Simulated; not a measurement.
Breaking the Al1–H2 bond in CH6AlN (SMILES [CH3][AlH][NH2]) (multiplicity 1 held, fragments rigid). Energies count from the point at 1.581 Å.
Geometry at that point (charge 0, multiplicity 1):
```xyz
9

Al    -0.274    -0.281    -0.330
H     -1.123    -1.122    -1.366
C      0.140     1.614    -0.556
H      0.694     1.789    -1.483
H      0.737     2.015     0.267
H     -0.774     2.212    -0.624
N      0.313    -1.150     1.100
H      0.864    -0.747     1.842
H      0.142    -2.126     1.288
```

R- and RO- levels are restricted; in cc, def2 and unpolarised 6-31G sets they are followed outwards from rest. Unrestricted levels (U-) break spin symmetry where that is lower. Active spaces are followed from a long bond inwards. Levels need not reach the same state.

Frozen-core correlation.

Codes used: unnamed code (Gaussian orbitals). Values without a source in brackets are computed.

| level | energy at R = 5.059 Å (kcal/mol) |
|---|---|
| R-HF/cc-pV(D+d)Z | 155.45 |
| R-MP2/cc-pV(D+d)Z | 119.00 |
| U-MP2/cc-pV(D+d)Z | 82.86 |
| R-SCS-MP2/cc-pV(D+d)Z | [?] |
| U-SCS-MP2/cc-pV(D+d)Z | 85.69 |
| R-CCSD(T)/cc-pV(D+d)Z | 75.04 |
| CASSCF(2,2)/cc-pV(D+d)Z | [?] |
| FIC-NEVPT4(SD) on CASSCF(2,2)/cc-pV(D+d)Z | 85.91 |
| FIC-MRCISD+Q on CASSCF(2,2)/cc-pV(D+d)Z | 86.45 |

At 5.059 Å R-CCSD(T) lies well below the two correlated multireference values because coupled cluster on a closed-shell reference breaks down for a bond stretched this far: its 75.04 kcal/mol is a failure of the method, not the bond's true energy.

**Question.** Some entries are withheld; supply them.

**Answer.** 
- R-SCS-MP2/cc-pV(D+d)Z, energy at R = 5.059 Å (kcal/mol): 112.94
- CASSCF(2,2)/cc-pV(D+d)Z, energy at R = 5.059 Å (kcal/mol): 78.45

Doubts at one or more of the structures used: a restricted determinant that unrestricted orbitals would lower (R-HF/cc-pV(D+d)Z, R-MP2/cc-pV(D+d)Z, R-SCS-MP2/cc-pV(D+d)Z, R-CCSD(T)/cc-pV(D+d)Z); a spin-contaminated determinant (U-MP2/cc-pV(D+d)Z, U-SCS-MP2/cc-pV(D+d)Z); other coupled-cluster roots lie near (R-CCSD(T)/cc-pV(D+d)Z); T1 above 0.05 (R-CCSD(T)/cc-pV(D+d)Z).

The program is a first-principles code.
